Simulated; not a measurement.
Values are calculated unless marked as measured or tabulated.
Task: Hs+, 107 electrons, occupied as [Rn] 5f14 6d5 7s2. Code: a radial shooting solver on a logarithmic mesh with Libxc functionals. Model: scalar-relativistic Kohn-Sham, r2SCAN, spin-polarised, spherical densities, finite nucleus; open shells are filled with parallel spins first (spin-orbit coupling, left out, can overturn this in heavy ions); meta-GGA in the generalised Kohn-Sham scheme; Fermi nuclear charge, rms radius 5.97 fm (estimated from 0.836 A^(1/3) + 0.57 fm); hard spherical wall at 3.5 bohr. Some entries of the table are withheld. Estimate them.

orbital  occ.  eigenvalue (Ry)  <r> (bohr)
1s down     1        -12810.95     0.01051
1s up       1        -12810.95     0.01051
2s up       1        -2564.855     0.04407
2s down     1        -2564.838     0.04407
2p up       3        -1975.943     0.04358
2p down     3        -1975.927     0.04358
3s up       1        -681.3851      0.1146
3s down     1        -681.3832      0.1146
3p up       3        -522.9781      0.1231
3p down     3        -522.9758      0.1231
3d up       5        -418.8644      0.1133
3d down     5        -418.8549      0.1133
4s up       1        -190.9103      0.2448
4s down     1        -190.8997      0.2448
4p up       3        -139.4629      0.2716
4p down     3        -139.4559      0.2716
4d up       5        -99.62209      0.2806
4d down     5        -99.61186      0.2806
4f up       7        -61.55384      0.2680
4f down     7        -61.54287      0.2680
5s up       1        -47.46510      0.4891
5s down     1        -47.42991      0.4892
5p up       3        -30.67940      0.5609
5p down     3        -30.65165      0.5611
5d up       5        -16.43402      0.6374
5d down     5        -16.41197      0.6373
6s up       1         -7.98900       1.037
6s down     1         -7.87423       1.025
6p up       3         -3.82240       1.310
6p down     3         -3.57133       1.291
5f up       7         -3.34079      0.8073
5f down     7         -3.28855      0.7992
6d up       5         -0.60046       1.740
7s up       1         -0.47458       2.066
6d down     0         -0.27909       1.743
7s down     1         -0.21472       2.093
7p up       0          0.98055       2.175
7p down     0          1.15287       2.192
6f up       0          1.90888       2.149
6f down     0          2.18094       2.163
7d up       0          3.11430         (1)
7d down     0          3.29577         (2)

Result: 
(1) 7d up <r> (bohr): 2.110
(2) 7d down <r> (bohr): 2.086

Cost: the calculation behind this took 0.43 s (wall time) on one thread (processor not recorded).
